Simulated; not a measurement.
Cost and result for the atomization energy of `C/C=C(\C)Br` (12 atoms, 11 bonds).

Cartesian coordinates in Å:
```
C 1.004 1.050 -0.820
C 0.784 0.398 0.503
C -0.195 -0.444 0.808
C -1.298 -0.948 -0.051
Br -0.260 -1.145 2.581
H 1.990 0.788 -1.216
H 0.258 0.773 -1.564
H 0.987 2.140 -0.715
H 1.501 0.644 1.279
H -2.269 -0.685 0.376
H -1.262 -2.038 -0.123
H -1.238 -0.532 -1.057
```

The species carries charge 0 and has multiplicity 1. Correlated methods include outer-core shells of Br, which these sets cover unevenly. Scalar relativity is left out up to krypton. The geometry is a stationary point of PBE0-D4/def2-TZVP. Program: an electronic-structure code. All runs use 4 threads of an Arm Neoverse V1 on a shared host. Times are those of one run each, without the atoms' runs, and a repeat can differ threefold. Electronic energies, without spin–orbit coupling; frozen cores. CCSD(T)/CBS adds CCSD(T) − MP2 in def2-TZVPP to the MP2 limit, and its time is that of the two runs behind it. T1 = 0.009. With those shells the extrapolation isn't a true limit. B3LYP takes the VWN-RPA correlation (the form of Gaussian; ORCA's B3LYP/G).

CCSD(T)/CBS is a level of theory with its own doubt, some kJ/mol a heavy atom from the limit and from the frozen cores, so smaller differences don't rank the functionals.

```json
{"level": "PBE-D4/def2-TZVPP (with forces)", "functions": "270", "wall time": "3.3 s", "atomization (kcal/mol)": "1154.5", "difference from CCSD(T)/CBS": "28.2", "per bond": "2.6"}
{"level": "PBE0-D4/def2-TZVPP", "functions": "270", "wall time": "4.1 s", "atomization (kcal/mol)": "1137.4", "difference from CCSD(T)/CBS": "11.1", "per bond": "1.0"}
{"level": "r2SCAN-D4/def2-TZVPP (with forces)", "functions": "270", "wall time": "6.5 s", "atomization (kcal/mol)": "1131.2", "difference from CCSD(T)/CBS": "4.9", "per bond": "0.4"}
{"level": "B3LYP-D4/def2-TZVPP (with forces)", "functions": "270", "wall time": "6.5 s", "atomization (kcal/mol)": "1126.6", "difference from CCSD(T)/CBS": "0.3", "per bond": "0.0"}
{"level": "B2PLYP/def2-TZVPP", "functions": "270", "wall time": "8.5 s", "atomization (kcal/mol)": "1115.7", "difference from CCSD(T)/CBS": "-10.6", "per bond": "-1.0"}
{"level": "ωB97X-V/def2-TZVPP", "functions": "270", "wall time": "10 s", "atomization (kcal/mol)": "1125.3", "difference from CCSD(T)/CBS": "-1.0", "per bond": "-0.1"}
{"level": "ωB97M-V/def2-TZVPP (with forces)", "functions": "270", "wall time": "16 s", "atomization (kcal/mol)": "1127.1", "difference from CCSD(T)/CBS": "0.8", "per bond": "0.1"}
{"level": "MP2/def2-QZVPP", "functions": "527", "wall time": "38 s", "atomization (kcal/mol)": "1132.8", "difference from CCSD(T)/CBS": "6.5", "per bond": "0.6"}
{"level": "CCSD(T)/def2-TZVPP", "functions": "270", "wall time": "6.3 min", "atomization (kcal/mol)": "1100.9", "difference from CCSD(T)/CBS": "-25.4", "per bond": "-2.3"}
{"level": "CCSD(T)/CBS(def2)", "functions": "–", "wall time": "6.9 min", "atomization (kcal/mol)": "1126.3", "difference from CCSD(T)/CBS": "0.0", "per bond": "0.0"}
```

In def2-TZVPP, CCSD(T) changes the Hartree–Fock value by +262.1 kcal/mol (the triples alone add +16.7 kcal/mol) and MP2 changes it by +279.1 kcal/mol; breaking electron pairs costs correlation energy, which Hartree–Fock lacks. The D4 term adds +9.6 kcal/mol with B3LYP and +5.0 kcal/mol with PBE0; it sums over pairs of atoms, weighted by their polarisabilities, and B3LYP, whose exchange is more repulsive, gets the larger term. From PBE to PBE0 (25 % exact exchange), in def2-TZVPP and without D4, the atomization energy moves by −16.2 kcal/mol: exact exchange takes away binding that semilocal exchange gives to molecules.
